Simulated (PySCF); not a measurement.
The geometry is a symmetric top (two equal second moments of its nuclear charge) and had no frequency check at the DFT level, so a distortion to lower symmetry isn't ruled out.

Delta-SCF ions had no search for a lower state. Excitations are Tamm–Dancoff values on a coarser integration grid. The basis has no diffuse functions, so Rydberg states are missing or too high.

cyclo[22]carbon `c1c#cc#cc#cc#cc#cc#cc#cc#cc#cc#cc#1` (charge 0, multiplicity 1)

All values below come from CAM-B3LYP-D3(BJ)/def2-SVP run with PySCF 2.14.0.

```yaml
HOMO: -7.78 eV
dipole_moment: 0.00 D
LUMO: -2.45 eV
HOMO–LUMO gap: 5.33 eV
S1 excitation (TDA): 2.44 eV
S1 oscillator strength: 0.000
vertical ionisation energy (Delta-SCF): 8.13 eV
vertical electron affinity (Delta-SCF): 2.08 eV
total_energy: -836.5612 Ha
cost: about 50 core-minutes (a rough figure)
```

Bond lengths (Å): C1–C2 1.229, C1–C22 1.356, C2–C3 1.356, C3–C4 1.229, C4–C5 1.356, C5–C6 1.229, C6–C7 1.356, C7–C8 1.229, C8–C9 1.356, C9–C10 1.229, C10–C11 1.356, C11–C12 1.229, C12–C13 1.356, C13–C14 1.229, C14–C15 1.356, C15–C16 1.229, C16–C17 1.356, C17–C18 1.229, C18–C19 1.356, C19–C20 1.229, C20–C21 1.356, C21–C22 1.229. Angles (°): C2–C1–C22 165.1, C1–C2–C3 162.2, C2–C3–C4 165.1, C3–C4–C5 162.2, C4–C5–C6 165.1, C5–C6–C7 162.2, C6–C7–C8 165.1, C7–C8–C9 162.2, C8–C9–C10 165.1, C9–C10–C11 162.1, C10–C11–C12 165.1, C11–C12–C13 162.1, C12–C13–C14 165.1, C13–C14–C15 162.1, C14–C15–C16 165.1, C15–C16–C17 162.1, C16–C17–C18 165.1, C17–C18–C19 162.2, C18–C19–C20 165.1, C19–C20–C21 162.2, C20–C21–C22 165.1, C1–C22–C21 162.2.
Charge 0, spin multiplicity 1.
